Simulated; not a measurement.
All-electron atom: Cs III in [Kr] 4d9.75 5s2 5p5.25 (fractional occupations, a model configuration).

All-electron calculation, scalar-relativistic Kohn-Sham, PBE, spin-polarised, spherical densities, finite nucleus; open shells are filled with parallel spins first (spin-orbit coupling, left out, can overturn this in heavy ions); Fermi nuclear charge, rms radius 4.8041 fm. Program: a radial shooting solver on a logarithmic mesh with Libxc functionals.

Energy parts (eV):
part                      energy
total                 -211841.97
kinetic                223185.99
electron-nucleus      -511638.82
Hartree                 81818.18
exchange-correlation    -5207.32

Orbitals (lengths in bohr, moments of r in powers of bohr; <r^-3> diverges for s and p1/2; r(max) is where P^2 peaks):
1s up: occ. 1; eigenvalue (eV) -35816.74; r(max) 0.01678; <1/r> 59.39
1s down: occ. 1; eigenvalue (eV) -35816.70; r(max) 0.01678; <1/r> 59.39
2s up: occ. 1; eigenvalue (eV) -5635.277; r(max) 0.09488; <1/r> 13.64
2s down: occ. 1; eigenvalue (eV) -5635.159; r(max) 0.09488; <1/r> 13.64
2p up: occ. 3; eigenvalue (eV) -5057.386; r(max) 0.07619; <1/r> 13.00; <r^-3> 6587
2p down: occ. 3; eigenvalue (eV) -5057.278; r(max) 0.07619; <1/r> 13.00; <r^-3> 6587
3s up: occ. 1; eigenvalue (eV) -1187.194; r(max) 0.2725; <1/r> 4.917
3s down: occ. 1; eigenvalue (eV) -1187.115; r(max) 0.2725; <1/r> 4.917
3p up: occ. 3; eigenvalue (eV) -1001.207; r(max) 0.2666; <1/r> 4.668; <r^-3> 1284
3p down: occ. 3; eigenvalue (eV) -1001.117; r(max) 0.2666; <1/r> 4.668; <r^-3> 1284
3d up: occ. 5; eigenvalue (eV) -728.2176; r(max) 0.2204; <1/r> 4.423; <r^-3> 176.7
3d down: occ. 5; eigenvalue (eV) -728.0983; r(max) 0.2204; <1/r> 4.423; <r^-3> 176.7
4s up: occ. 1; eigenvalue (eV) -239.5962; r(max) 0.6422; <1/r> 2.020
4s down: occ. 1; eigenvalue (eV) -239.2378; r(max) 0.6422; <1/r> 2.020
4p up: occ. 3; eigenvalue (eV) -180.0220; r(max) 0.6723; <1/r> 1.859; <r^-3> 263.6
4p down: occ. 3; eigenvalue (eV) -179.6650; r(max) 0.6724; <1/r> 1.859; <r^-3> 263.6
4d up: occ. 5; eigenvalue (eV) -93.2221; r(max) 0.7191; <1/r> 1.591; <r^-3> 28.77
4d down: occ. 4.75; eigenvalue (eV) -92.8526; r(max) 0.7192; <1/r> 1.592; <r^-3> 28.79
4f up: occ. 0; eigenvalue (eV) -8.4199; r(max) 0.9220; <1/r> 0.7956; <r^-3> 1.674
4f down: occ. 0; eigenvalue (eV) -7.9652; r(max) 0.9192; <1/r> 0.7874; <r^-3> 1.655
5s up: occ. 1; eigenvalue (eV) -43.5326; r(max) 1.526; <1/r> 0.7750
5s down: occ. 1; eigenvalue (eV) -42.8983; r(max) 1.524; <1/r> 0.7755
5p up: occ. 3; eigenvalue (eV) -29.5003; r(max) 1.734; <1/r> 0.6587; <r^-3> 35.39
5p down: occ. 2.25; eigenvalue (eV) -28.8781; r(max) 1.734; <1/r> 0.6571; <r^-3> 35.25
6s up: occ. 0; eigenvalue (eV) -12.0781; r(max) 3.711; <1/r> 0.3187
6s down: occ. 0; eigenvalue (eV) -11.8884; r(max) 3.731; <1/r> 0.3161

The highest occupied level is 5p down at -28.878 eV. The spin density at the nucleus is -0.6078 e/bohr^3 (1s -0.2008, 2s -0.2308, 3s 0.0812, 4s 0.0950, 5s -0.3524). Summed over all electrons, <r^2> = 43.92 bohr^2, which gives a Langevin (diamagnetic) susceptibility term of -34.8 x 10^-6 cm^3/mol. The electron density at the nucleus is 3.065e+05 e/bohr^3 (large components only). Spin moment in Bohr magnetons: 1.

Cost: the calculation behind this took 0.29 s of wall time on one thread (processor not recorded).
